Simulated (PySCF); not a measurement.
Bonds: Ti1-N2, Ti1-F12, Ti1-N13, Ti1-F23, Ti1-F24, Ti1-F25, N2-C3, N2-C4, N13-C14, N13-C15. N2 carries H5; C3 carries H6, H7, H8; C4 carries H9, H10, H11; N13 carries H16; C14 carries H17, H18, H19; C15 carries H20, H21, H22.

Geometry: PBE0-D3(BJ)/def2-SVP; GIAO absolute shieldings from PySCF 2.14.0 with density-fitted response routines, gas phase, non-relativistic, averaged over equivalent atoms.

At PBE0/pcSseg-1 (pcSseg-2 on Ti) (313 basis functions):
```csv
atoms,σ (ppm)
Ti1,92.4
N2/N13,205.7
C3/C4/C14/C15,144.0
H6/H7/H8/H9/H10/H11/H17/H18/H19/H20/H21/H22,28.71
H5/H16,30.69
F12/F23,-105.0
F24/F25,-28.7
```

Task: What do these become at PBE/pcSseg-1 (pcSseg-2 on Ti)?

Result: 
```csv
atoms,σ at PBE/pcSseg-1 (pcSseg-2 on Ti),change
Ti1,-79.6,-172.0
N2/N13,194.9,-10.8
C3/C4/C14/C15,138.1,-5.9
H6/H7/H8/H9/H10/H11/H17/H18/H19/H20/H21/H22,28.60,-0.11
H5/H16,30.55,-0.14
F12/F23,-133.4,-28.4
F24/F25,-67.5,-38.8
```

The largest change is at Ti1 (Ti bonded to 4 F, 2 N). Cost: 313 basis functions.

The averaged F atoms aren't alike in the static structure (σ from -114 to -96 ppm); the average presumes fast exchange among these sites.

Wall-clock times with 25 atoms in the input: PBE/pcSseg-1 Ti:pcSseg-2 NMR shielding, 54 s; PBE0/pcSseg-1 Ti:pcSseg-2 NMR shielding, 57 s. They ran on 2 threads of AMD EPYC 9R45. Each time covers all that its run computed. The hosts were shared, so the times are rough.
